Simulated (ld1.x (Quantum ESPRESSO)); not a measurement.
**Scattering properties, ultrasoft potential for curium**

```json
{
 "Element": "curium",
 "Generator": "ld1.x (Quantum ESPRESSO) 7.5",
 "Type": "ultrasoft",
 "Functional": "PBE",
 "Relativity": "fully relativistic",
 "Frozen core": "[Xe] 4f14 5d10 5f7",
 "Valence charge": "11",
 "Reference configuration": "6s2 6p6 6d1 7s0 7p0 (charge +2)",
 "Partial waves": "6s (bound): rcut 1.70, rcutus 1.95 bohr; 7s (bound, empty): rcut 1.70, rcutus 1.95 bohr; 6p (bound): rcut 2.25, rcutus 2.50 bohr; 7p (bound, empty): rcut 2.25, rcutus 2.50 bohr; 6d (bound): rcut 2.70, rcutus 3.80 bohr; 6d channel at 0.5 Ry: rcut 2.70, rcutus 3.80 bohr",
 "Local potential": "all-electron potential smoothed inside 3.25 bohr (lloc = -1)",
 "Core correction": "none",
 "Augmentation charge": "PSQ, radius 1.25 bohr"
}
```

Open shells are filled in proportion to 2j + 1 (rel_dist='average').

The phase is arctan(r·u′/u) with u = r·R(r), unwrapped; energies in Ry, scanned from -7 to 5 Ry. A pole is an energy at which the radial function vanishes at the test radius. The pseudo phase is shifted by a multiple of π to meet the all-electron one at the reference energy, and phase errors are pseudo minus all-electron; the curves can meet again beyond the range given. Levels narrower than the energy grid can be missing from the lists of poles. n/a: not evaluated, since a narrow level or a reset projector energy made the automatic matching unsafe.

```json
{"channel": "s", "radius (bohr)": "4.12", "reference energy (Ry)": "-1.17", "poles, all-electron": "-0.69, 2.89", "poles, pseudo": "-0.69, 2.72", "unbroken range about the reference energy with phases within 0.05 rad": "below 0.7", "phase error 1 Ry above the reference energy (rad)": "-0.001"}
{"channel": "p1/2", "radius (bohr)": "4.12", "reference energy (Ry)": "-0.86", "poles, all-electron": "-0.08, 3.67", "poles, pseudo": "-0.08, 3.55", "unbroken range about the reference energy with phases within 0.05 rad": "n/a", "phase error 1 Ry above the reference energy (rad)": "n/a"}
{"channel": "p3/2", "radius (bohr)": "4.12", "reference energy (Ry)": "-0.75", "poles, all-electron": "-2.70, 0.38, 4.40", "poles, pseudo": "-2.70, 0.38, 4.25", "unbroken range about the reference energy with phases within 0.05 rad": "below 2.0", "phase error 1 Ry above the reference energy (rad)": "-0.000"}
{"channel": "d3/2", "radius (bohr)": "4.12", "reference energy (Ry)": "-1.10", "poles, all-electron": "-0.95, 1.71", "poles, pseudo": "-0.95, 1.28, 3.16", "unbroken range about the reference energy with phases within 0.05 rad": "below 1.2", "phase error 1 Ry above the reference energy (rad)": "-0.018"}
{"channel": "d5/2", "radius (bohr)": "4.12", "reference energy (Ry)": "-1.04", "poles, all-electron": "-0.86, 1.84", "poles, pseudo": "-0.86, 1.21, 3.06", "unbroken range about the reference energy with phases within 0.05 rad": "below 1.0", "phase error 1 Ry above the reference energy (rad)": "-0.014"}
```

Phases in the d5/2 channel:

| E (Ry) | all-electron | pseudo |
| --- | --- | --- |
| -7.00 | 1.473 | 1.473 |
| -6.48 | 1.468 | 1.469 |
| -5.96 | 1.463 | 1.464 |
| -5.44 | 1.457 | 1.458 |
| -4.92 | 1.450 | 1.451 |
| -4.40 | 1.442 | 1.442 |
| -3.88 | 1.431 | 1.431 |
| -3.36 | 1.416 | 1.417 |
| -2.84 | 1.396 | 1.396 |
| -2.32 | 1.364 | 1.364 |
| -1.80 | 1.299 | 1.298 |
| -1.28 | 0.931 | 0.927 |
| -0.76 | -1.652 | -1.655 |
| -0.24 | -1.909 | -1.918 |
| 0.28 | -2.955 | -2.974 |
| 0.80 | -4.419 | -4.434 |
| 1.32 | -4.627 | -4.887 |
| 1.84 | -4.713 | -7.716 |
| 2.36 | -4.777 | -7.803 |
| 2.88 | -4.859 | -7.843 |
| 3.40 | -5.065 | -7.872 |
| 3.92 | -6.852 | -7.896 |
| 4.44 | -7.631 | -7.918 |
| 4.96 | -7.754 | -7.943 |

Timing: the run behind this took 3.4 s of wall time on one thread (processor not recorded).
